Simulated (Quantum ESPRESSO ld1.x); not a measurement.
Values are calculated unless marked as measured or tabulated.
Md+, configuration [Rn] 5f13 7f1 (not the ground configuration).

Code: ld1.x of Quantum ESPRESSO 7.5. Model: scalar-relativistic Kohn-Sham, PBE, spin-unpolarised, spherical densities, point nucleus.

Energy parts (hartree):
part                      energy
total                 -35653.377
kinetic                44093.109
electron-nucleus      -92226.290
Hartree                13041.032
exchange-correlation    -561.228

Orbitals (lengths in bohr, moments of r in powers of bohr; <r^-3> diverges for s and p1/2; r(90%) holds 90 % of the orbital's charge):
orbital  occ.  eigenvalue (hartree)   <r^-3>      <r^2>  r(90%)       <r^4>
1s          2              -5391.32        -  0.0001975  0.0221   1.158e-07
2s          2              -1046.36        -   0.002916  0.0776  0.00001511
2p          6              -834.467    71570   0.002774  0.0779  0.00001547
3s          2              -272.038        -    0.01875   0.188   0.0005323
3p          6              -214.535    18030    0.02106   0.202   0.0006938
3d         10              -172.282     1817    0.01770   0.190   0.0005441
4s          2              -73.1901        -    0.08491   0.392     0.01028
4p          6              -54.5172     4977     0.1023   0.433     0.01517
4d         10              -38.4144    465.4     0.1105   0.457     0.01860
4f         14              -22.2338    107.6     0.1041   0.459     0.01866
5s          2              -17.1936        -     0.3446   0.782      0.1655
5p          6              -11.1993     1295     0.4485   0.897      0.2857
5d         10              -5.66305    101.9     0.6045    1.06      0.5494
5f         13              -0.66177    12.26      1.437    1.74       4.717
6s          2              -2.74649        -      1.682    1.75       4.097
6p          6              -1.39231    186.7      2.795    2.29       11.92
7f          1              -0.06572  0.03369      252.6    21.0       87300

The highest occupied level is 7f at -1.788 eV. The density falls to 0.001 e/bohr^3 at r = 3.52 bohr.

Timing: the calculation behind this took 0.73 s of wall time on one thread (processor not recorded).
